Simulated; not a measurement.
**Reading a saddle point**

A first-order saddle point of SiH2O2F2, singlet, PBE0-D4/def2-TZVP, with one imaginary mode of 810i cm⁻¹:

Si1  (-0.494, 0.050, 0.500)
O2  (0.983, -0.239, -0.510)
O3  (-1.288, -0.807, -0.507)
H4  (0.156, -0.715, -1.039)
F5  (-0.603, 1.621, 0.589)
F6  (-0.128, -0.411, 1.956)
H7  (1.375, 0.501, -0.990)
(Å)

Program: an electronic-structure code. Basis: def2-TZVPP and def2-QZVPP. Cores are frozen in the correlated methods. Extrapolation: Hartree–Fock as exp(−7.88 √X), correlation as X^−2.97.

Which contacts change along the imaginary mode, and what lies on either side? (Judge from chemistry; the calculation decides.)

By the calculation: The step is SiH₂O₂F₂ ([OH][Si]([OH])([F])[F]) → SiOF₂ ([O][Si]([F])[F]) + H₂O (still joined by a long Si–O bond), with the molecules in contact on both sides. Shortening one way: O2–H4; lengthening the same way: Si1–O2, O3–H4.
```json
{"pair": "O2–H4", "one side (Å)": "2.81", "saddle (Å)": "1.09", "other side (Å)": "0.97"}
{"pair": "Si1–O2", "one side (Å)": "1.62", "saddle (Å)": "1.81", "other side (Å)": "1.88"}
{"pair": "O3–H4", "one side (Å)": "0.96", "saddle (Å)": "1.54", "other side (Å)": "2.42"}
```

Which side is lower, and how far does the saddle lie above each? (To be estimated.)

By the calculation: The side with Si1–O2, O3–H4 short is lower by 52.24 kcal/mol; the saddle lies 57.38 kcal/mol above it and 5.14 kcal/mol above the other (CCSD(T) at an estimated basis limit (MP2 extrapolated from triple and quadruple zeta, plus CCSD(T) − MP2 in triple zeta); electronic energies).

No T1 diagnostic of these runs exceeds 0.014.

Labels in which every atom is bracketed show which atoms are joined, not bond orders.

For scale, one of the runs: CCSD(T)/def2-TZVPP, 194 basis functions, launched by `dft run in.yaml --threads 4 --pin off --events-out ev --progress --plain --max-ram 9574MiB`. Time: 48 s of wall clock on 4 CPU threads of an Arm Neoverse V2; the host was shared. Peak host memory: 2.4 GiB.
